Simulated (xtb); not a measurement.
xtb input (GFN2-xTB):

```bash
xtb mol.xyz --gfn 2 --ohess tight --chrg -1 --uhf 0
```
mol.xyz:
```
9

C      1.65904697    -0.01811973     0.04751832
C      0.23723691     0.03276983     0.13498001
C     -0.95234467     0.61594320     0.53374385
C     -0.99835674    -0.65786391    -0.17849516
H      1.95472194    -0.10350231    -1.02204549
H      2.11155234     0.80919586     0.50639074
H     -1.47512646     1.37357665     0.96650313
H     -1.26123601    -1.55545200     0.33221549
H     -1.31699259    -0.58520195    -1.26502409
```

Output:

```
-----------------------------------------------------------
     |                   =====================                   |
     |                           x T B                           |
     |                   =====================                   |
     |                         S. Grimme                         |
     |          Mulliken Center for Theoretical Chemistry        |
     |                    University of Bonn                     |
      -----------------------------------------------------------

   xtb is free software: you can redistribute it and/or modify it under
   the terms of the GNU Lesser General Public License as published by
   the Free Software Foundation, either version 3 of the License, or
   (at your option) any later version.

   xtb is distributed in the hope that it will be useful,
   but WITHOUT ANY WARRANTY; without even the implied warranty of
   MERCHANTABILITY or FITNESS FOR A PARTICULAR PURPOSE.  See the
   GNU Lesser General Public License for more details.

   Cite this work as:
   * C. Bannwarth, E. Caldeweyher, S. Ehlert, A. Hansen, P. Pracht,
     J. Seibert, S. Spicher, S. Grimme, WIREs Comput. Mol. Sci., 2020, 11,
     e01493. DOI: 10.1002/wcms.1493

   for GFN2-xTB:
   * C. Bannwarth, S. Ehlert and S. Grimme., J. Chem. Theory Comput., 2019,
     15, 1652-1671. DOI: 10.1021/acs.jctc.8b01176
   for GFN1-xTB:
   * S. Grimme, C. Bannwarth, P. Shushkov, J. Chem. Theory Comput., 2017,
     13, 1989-2009. DOI: 10.1021/acs.jctc.7b00118
   for GFN0-xTB:
   * P. Pracht, E. Caldeweyher, S. Ehlert, S. Grimme, ChemRxiv, 2019, preprint.
     DOI: 10.26434/chemrxiv.8326202.v1
   for GFN-FF:
   * S. Spicher and S. Grimme, Angew. Chem. Int. Ed., 2020, 59, 15665-15673.
     DOI: 10.1002/anie.202004239

   for ALPB and GBSA implicit solvation:
   * S. Ehlert, M. Stahn, S. Spicher, S. Grimme, J. Chem. Theory Comput.,
     2021, 17, 4250-4261. DOI: 10.1021/acs.jctc.1c00471

   for ddCOSMO and CPCM-X implicit solvation:
   * M. Stahn, S. Ehlert, S. Grimme, J. Phys. Chem. A,
     2023, XX, XXXX-XXXX. DOI: 10.1021/acs.jpca.3c04382

   for DFT-D4:
   * E. Caldeweyher, C. Bannwarth and S. Grimme, J. Chem. Phys., 2017,
     147, 034112. DOI: 10.1063/1.4993215
   * E. Caldeweyher, S. Ehlert, A. Hansen, H. Neugebauer, S. Spicher,
     C. Bannwarth and S. Grimme, J. Chem. Phys., 2019, 150, 154122.
     DOI: 10.1063/1.5090222
   * E. Caldeweyher, J.-M. Mewes, S. Ehlert and S. Grimme, Phys. Chem. Chem. Phys.
     2020, 22, 8499-8512. DOI: 10.1039/D0CP00502A

   for sTDA-xTB:
   * S. Grimme and C. Bannwarth, J. Chem. Phys., 2016, 145, 054103.
     DOI: 10.1063/1.4959605

   in the mass-spec context:
   * V. Asgeirsson, C. Bauer and S. Grimme, Chem. Sci., 2017, 8, 4879.
[...]

 * 7 selected distances

     #   Z          #   Z                                           value/Å
     1   6 C        2   6 C                                       1.3409394
Molecule has no symmetry elements
It seems to be the C1 point group
     2   6 C        3   6 C                                       1.3845116 (max)
     1   6 C        5   1 H                                       1.0876083
     1   6 C        6   1 H                                       1.0865804 (min)
     3   6 C        7   1 H                                       1.0899016
     4   6 C        8   1 H                                       1.0995143
     4   6 C        9   1 H                                       1.1092265

 * 2 distinct bonds (by element types)

   Z      Z             #   av. dist./Å        max./Å        min./Å
   1 H    6 C           5     1.0945662     1.1092265     1.0865804
   6 C    6 C           2     1.3627255     1.3845116     1.3409394

           -------------------------------------------------
          |               Frequency Printout                |
           -------------------------------------------------
 projected vibrational frequencies (cm⁻¹)
eigval :       -0.00    -0.00    -0.00     0.00     0.00     0.00
eigval :      334.36   358.61   533.65   583.51   643.59   818.15
eigval :      937.39   973.12   987.94  1010.89  1106.85  1144.59
eigval :     1182.58  1466.79  1510.29  1820.51  2652.90  2804.36
eigval :     2869.55  2926.76  2958.31
 reduced masses (amu)
   1:  9.89   2:  8.56   3:  9.91   4: 10.21   5: 10.82   6:  9.82   7:  8.44   8:  9.67
   9:  2.61  10:  2.04  11:  3.61  12:  8.29  13:  3.91  14:  5.18  15:  2.97  16:  4.83
  17:  4.85  18:  9.23  19:  9.35  20:  2.49  21:  2.23  22: 11.57  23:  1.87  24:  1.49
  25:  1.93  26:  1.99  27:  1.49
 IR intensities (km·mol⁻¹)
   1:  9.24   2:  2.76   3: 10.72   4: 10.95   5: 17.16   6:  7.25   7:  7.74   8: 16.93
   9: 49.53  10: 87.01  11:138.25  12:  9.79  13: 12.94  14:  0.89  15:  8.20  16:  0.83
  17: 16.59  18:  6.23  19: 11.74  20: 68.71  21: 69.19  22:384.44  23:414.58  24:353.73
  25:484.24  26:294.23  27:192.03
 Raman intensities (Ä⁴*amu⁻¹)
   1:  0.00   2:  0.00   3:  0.00   4:  0.00   5:  0.00   6:  0.00   7:  0.00   8:  0.00
   9:  0.00  10:  0.00  11:  0.00  12:  0.00  13:  0.00  14:  0.00  15:  0.00  16:  0.00
  17:  0.00  18:  0.00  19:  0.00  20:  0.00  21:  0.00  22:  0.00  23:  0.00  24:  0.00
  25:  0.00  26:  0.00  27:  0.00
 output can be read by thermo (or use thermo option).
 writing <g98.out> molden fake output.
 recommended (thermochemical) frequency scaling factor: 1.0
           -------------------------------------------------
          |             Thermodynamic Functions             |
           -------------------------------------------------

c1  symmetry found (for desy threshold:  0.10E+00) used in thermo

          ...................................................
          :                      SETUP                      :
          :.................................................:
          :  # frequencies                          21      :
          :  # imaginary freq.                       0      :
          :  linear?                             false      :
          :  only rotor calc.                    false      :
          :  symmetry                               c1      :
          :  rotational number                       1      :
          :  scaling factor                  1.0000000      :
          :  rotor cutoff                   50.0000000 cm⁻¹ :
          :  imag. cutoff                  -20.0000000 cm⁻¹ :
          :.................................................:

    mode    ω/cm⁻¹     T·S(HO)/kcal·mol⁻¹    T·S(FR)/kcal·mol⁻¹   T·S(vib)
   ------------------------------------------------------------------------
   ------------------------------------------------------------------------

   temp. (K)  partition function   enthalpy   heat capacity  entropy
                                   cal/mol     cal/K/mol   cal/K/mol   J/K/mol
 298.15  VIB   1.96                  971.248      9.500      4.596
         ROT  0.291E+05              888.752      2.981     23.405
         INT  0.570E+05             1860.001     12.481     28.001
         TR   0.374E+27             1481.254      4.968     37.813
Note: The following floating-point exceptions are signalling: IEEE_UNDERFLOW_FLAG IEEE_DENORMAL
normal termination of xtb
         TOT                        3341.2545    17.4494    65.8144   275.3677

       T/K    H(0)-H(T)+PV         H(T)/Eh          T*S/Eh         G(T)/Eh
   ------------------------------------------------------------------------
    298.15    0.532463E-02    0.728147E-01    0.312706E-01    0.415441E-01
   ------------------------------------------------------------------------

         :::::::::::::::::::::::::::::::::::::::::::::::::::::
         ::                  THERMODYNAMIC                  ::
         :::::::::::::::::::::::::::::::::::::::::::::::::::::
         :: total free energy         -11.109383155514 Eh   ::
         ::.................................................::
         :: total energy              -11.150927276071 Eh   ::
         :: zero point energy           0.067490060661 Eh   ::
         :: G(RRHO) w/o ZPVE           -0.025945940105 Eh   ::
         :: G(RRHO) contrib.            0.041544120556 Eh   ::
         :::::::::::::::::::::::::::::::::::::::::::::::::::::

optimized geometry written to: xtbopt.xyz

           -------------------------------------------------
          | TOTAL ENERGY              -11.150927276071 Eh   |
          | TOTAL ENTHALPY            -11.078112587365 Eh   |
          | TOTAL FREE ENERGY         -11.109383155514 Eh   |
          | GRADIENT NORM               0.000389142047 Eh/α |
          | HOMO-LUMO GAP               3.841082743318 eV   |
           -------------------------------------------------

------------------------------------------------------------------------
------------------------------------------------------------------------
 total:
 SCF:
 ANC optimizer:
 analytical hessian:
```
